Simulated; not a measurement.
Species: the francium ion Fr5+. Configuration: [Hg] 6p2.

Calculated with a radial shooting solver on a logarithmic mesh with Libxc functionals: Dirac Kohn-Sham, PBEsol, spin-unpolarised, spherical densities, finite nucleus; open shells are shared between the two j in proportion to 2j + 1; Fermi nuclear charge, rms radius 5.6951 fm.

Energy parts (Ry):
part                        energy
total                  -48613.0100
kinetic                 57867.3151
electron-nucleus      -123736.4802
Hartree                 18105.7861
exchange-correlation     -849.6310

Orbitals (lengths in bohr, moments of r in powers of bohr):
[
 {"orbital": "1s1/2", "occ.": "2", "eigenvalue (Ry)": "-7432.389", "<r^4>": "2.630e-07"},
 {"orbital": "2s1/2", "occ.": "2", "eigenvalue (Ry)": "-1361.751", "<r^4>": "0.00003668"},
 {"orbital": "2p1/2", "occ.": "2", "eigenvalue (Ry)": "-1311.815", "<r^4>": "0.00002127"},
 {"orbital": "2p3/2", "occ.": "4", "eigenvalue (Ry)": "-1098.134", "<r^4>": "0.00003695"},
 {"orbital": "3s1/2", "occ.": "2", "eigenvalue (Ry)": "-338.8558", "<r^4>": "0.001312"},
 {"orbital": "3p1/2", "occ.": "2", "eigenvalue (Ry)": "-315.9775", "<r^4>": "0.001123"},
 {"orbital": "3p3/2", "occ.": "4", "eigenvalue (Ry)": "-267.4970", "<r^4>": "0.001682"},
 {"orbital": "3d3/2", "occ.": "4", "eigenvalue (Ry)": "-230.1460", "<r^4>": "0.001082"},
 {"orbital": "3d5/2", "occ.": "6", "eigenvalue (Ry)": "-220.0382", "<r^4>": "0.001218"},
 {"orbital": "4s1/2", "occ.": "2", "eigenvalue (Ry)": "-84.96174", "<r^4>": "0.02760"},
 {"orbital": "4p1/2", "occ.": "2", "eigenvalue (Ry)": "-74.80293", "<r^4>": "0.02854"},
 {"orbital": "4p3/2", "occ.": "4", "eigenvalue (Ry)": "-62.52945", "<r^4>": "0.04160"},
 {"orbital": "4d3/2", "occ.": "4", "eigenvalue (Ry)": "-46.03730", "<r^4>": "0.04556"},
 {"orbital": "4d5/2", "occ.": "6", "eigenvalue (Ry)": "-43.75266", "<r^4>": "0.05075"},
 {"orbital": "4f5/2", "occ.": "6", "eigenvalue (Ry)": "-22.18502", "<r^4>": "0.06247"},
 {"orbital": "4f7/2", "occ.": "8", "eigenvalue (Ry)": "-21.62447", "<r^4>": "0.06599"},
 {"orbital": "5s1/2", "occ.": "2", "eigenvalue (Ry)": "-20.17644", "<r^4>": "0.5598"},
 {"orbital": "5p1/2", "occ.": "2", "eigenvalue (Ry)": "-16.43249", "<r^4>": "0.7024"},
 {"orbital": "5p3/2", "occ.": "4", "eigenvalue (Ry)": "-13.78537", "<r^4>": "1.043"},
 {"orbital": "5d3/2", "occ.": "4", "eigenvalue (Ry)": "-8.34901", "<r^4>": "2.033"},
 {"orbital": "5d5/2", "occ.": "6", "eigenvalue (Ry)": "-7.97569", "<r^4>": "2.290"},
 {"orbital": "6s1/2", "occ.": "2", "eigenvalue (Ry)": "-5.71172", "<r^4>": "12.92"},
 {"orbital": "6p1/2", "occ.": "0.666667", "eigenvalue (Ry)": "-4.64243", "<r^4>": "19.47"},
 {"orbital": "6p3/2", "occ.": "1.33333", "eigenvalue (Ry)": "-4.16287", "<r^4>": "27.62"}
]

The highest occupied level is 6p3/2 at -56.639 eV. For comparison, the ionisation energy in NIST's Atomic Spectra Database is 67 eV (theoretical). In exact Kohn-Sham theory the highest level is minus the ionisation energy, but local and semilocal functionals leave it too shallow, through self-interaction and a potential that decays too fast; potentials with the right tail come closer. The electron density at the nucleus is 4.081e+06 e/bohr^3.

Beside tabulated values, note that spin-unpolarised runs miss the spin-polarisation part of the exchange energy of open shells.

Timing: the calculation behind this took 0.18 s of wall time on one thread (processor not recorded).
